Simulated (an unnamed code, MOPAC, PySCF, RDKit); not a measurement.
Dimer: HF (SMILES F) (first 2 atoms) with CHF3 (SMILES FC(F)F); geometry from B3LYP-D3(BJ)/def2-TZVP, rigid monomers moved along the line of their centres of mass till H2···F3 is 2.84 Å.
(charge 0, multiplicity 1):
```xyz
7

F      0.2502     0.2326    -0.1442
H     -0.0247     0.9142     0.4229
F     -0.2100     1.1013     3.2507
C      0.1743    -0.0738     3.8155
F     -0.8656    -0.5570     4.4988
F      1.1680     0.1889     4.6669
H      0.4924    -0.7670     3.0382
```

Monomers are frozen at their geometry in the pair; levels with a basis set take the counterpoise correction. Rows marked so take none. RDKit's UFF carries no charges.

Rows in 3-21G carry no dispersion term and start afresh at each structure. The state that PM7 reach isn't checked; PM7 holds dispersion and hydrogen-bond terms.

Programs: the unnamed code with Gaussian orbitals; MOPAC for PM7 (differences of heats of formation); PySCF for 3-21G rows; RDKit for the force fields. Each number belongs to the level named beside it.

One of these levels gives -1.30 kcal/mol for the interaction energy. Name it.
A) UFF
B) HF/aug-cc-pVTZ
C) HF/3-21G (no counterpoise)
D) PM7

B, HF/aug-cc-pVTZ. The others give -0.31 (UFF), -0.64 (PM7), -1.99 (HF/3-21G (no counterpoise))
